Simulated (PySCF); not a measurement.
# Electron correlation in Rn (radon, neutral)

[Xe] 4f14 5d10 6s2 6p5 7s1, high-spin 3P determinant (an excited configuration). Computed with PySCF 2.14 in aug-cc-pVTZ-PP with ECP60MDF (6s5p4d2f, 55 functions), with a scalar-relativistic core potential. Frozen: 5s2 5p6 5d10; 8 electrons correlated.

```csv
level,correlation energy (mhartree)
CCSD,-133.34
(T),-4.63
CCSD(T),-137.97
```

Diagnostics: T1 = 0.011, D1 = 0.0385, largest double amplitude 0.053.

Spin-orbit coupling, absent here, splits the open shell strongly. The outer electron is Rydberg-like, and this basis confines it to a smaller radius and binds it less than a complete one would.

Cost of the coupled-cluster step: roughly 1.8 core-seconds, for 8 correlated electrons.

Iterations:

```
CC2 = 0
CCSD nocc = (np.int64(5), np.int64(3)), nmo = (46, 46)
frozen orbitals [[0, 1, 2, 3, 4, 5, 6, 7, 8], [0, 1, 2, 3, 4, 5, 6, 7, 8]]
max_cycle = 100
direct = 0
conv_tol = 1e-08
conv_tol_normt = 1e-06
diis_space = 8
diis_start_cycle = 0
Init t2, MP2 energy = -0.117580299349439
Init E_corr(UCCSD) = -0.117580299352751
cycle = 1  E_corr(UCCSD) = -0.129178536846733  dE = -0.0115982375  norm(t1,t2) = 0.0446289
cycle = 2  E_corr(UCCSD) = -0.131931449498947  dE = -0.00275291265  norm(t1,t2) = 0.0172511
cycle = 3  E_corr(UCCSD) = -0.133363293143289  dE = -0.00143184364  norm(t1,t2) = 0.00946387
cycle = 4  E_corr(UCCSD) = -0.133289790367976  dE = 7.35027753e-05  norm(t1,t2) = 0.00413638
cycle = 5  E_corr(UCCSD) = -0.133314383716432  dE = -2.45933485e-05  norm(t1,t2) = 0.00162356
cycle = 6  E_corr(UCCSD) = -0.133342290575009  dE = -2.79068586e-05  norm(t1,t2) = 0.000387605
cycle = 7  E_corr(UCCSD) = -0.133340374906888  dE = 1.91566812e-06  norm(t1,t2) = 0.000164542
cycle = 8  E_corr(UCCSD) = -0.133340754938962  dE = -3.80032074e-07  norm(t1,t2) = 6.96383e-05
cycle = 9  E_corr(UCCSD) = -0.133340710485789  dE = 4.44531726e-08  norm(t1,t2) = 1.70344e-05
cycle = 10  E_corr(UCCSD) = -0.133340684031821  dE = 2.64539675e-08  norm(t1,t2) = 3.8421e-06
cycle = 11  E_corr(UCCSD) = -0.133340685789215  dE = -1.75739379e-09  norm(t1,t2) = 1.03413e-06
cycle = 12  E_corr(UCCSD) = -0.13334068519517  dE = 5.94044952e-10  norm(t1,t2) = 3.0027e-07
UCCSD converged
E(UCCSD) = -287.4013946824929  E_corr = -0.1333406851951703
UCCSD(T) correction = -0.00463113802791257
```
